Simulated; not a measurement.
Reaction (silylene loss): `[AlH2][SiH2][O][AlH][SiH3]` → `[AlH2][O][SiH2][AlH2]` + `[SiH2]`

Gas-phase electronic energies from the program, PBE0-D4/def2-TZVP geometries. CCSD(T)/CBS is the MP2 limit (def2-TZVPP, def2-QZVPP) plus CCSD(T) − MP2 in def2-TZVPP, frozen cores. This one scheme is used for every species. Functionals use def2-TZVPP. Each species was taken in one conformer, which may not be the lowest. Close contacts that the SMILES don't draw, and that count in the energies: H···Al 1.82 Å in `[AlH2][SiH2][O][AlH][SiH3]`.

(1) Is it downhill or uphill in electronic energy at CCSD(T)/CBS, and by how much? (An estimate is asked.)

(2) What do these levels give: r2SCAN-D4, B97M-V, PBE, HF/def2-TZVPP, SCS-MP2/def2-QZVPP, CCSD/CBS(def2)? (Best estimate.)

(3) What do rigid-rotor, harmonic-oscillator terms from PBE0-D4/def2-TZVP frequencies (298.15 K, 1 bar) make of the CCSD(T)/CBS value? (An estimate is asked.)

Largest T1 diagnostic among the species: 0.015.

## Answers

(1) The program gave: Uphill: ΔE = +3.07 eV.

(2) The program gave: r2SCAN-D4 3.49, B97M-V 3.05, PBE 3.28, HF/def2-TZVPP 2.10, SCS-MP2/def2-QZVPP 2.91, CCSD/CBS(def2) 2.90 eV.

(3) The program gave: ΔZPE = -0.26 eV, ΔH = +2.90 eV, ΔS = 226 J/(mol·K), ΔG = +2.20 eV. Modes under 50 cm⁻¹ make the entropy rough.

From BLYP to BHLYP (50 % exact exchange), in def2-TZVPP and without D4, ΔE moves by +0.18 eV. The D4 term adds +0.27 eV with B3LYP and +0.14 eV with PBE0; it sums over pairs of atoms, weighted by their polarisabilities, and B3LYP, whose exchange is more repulsive, gets the larger term. At CCSD(T), def2-SVP lies −0.33 eV from the extrapolated value and def2-TZVPP −0.09 eV.

B3LYP here is the variant with VWN-RPA as its local correlation; programs differ in this.

Wall times of runs on species here (3 to 13 atoms): CCSD(T)/def2-QZVPP single point, 2.1 s on 2 threads; r2SCAN-D4/def2-TZVPP single point (3 runs), 0.55 to 9.5 s each on 2 to 4 threads; MP2/def2-QZVPP single point (2 runs), 26 to 42 s each on 2 to 4 threads; CCSD(T)/def2-TZVPP single point (3 runs), 0.35 s to 15 min each on 2 to 4 threads. The processor was Arm Neoverse V2 (where recorded). Some hosts were shared, and the program was a development build.
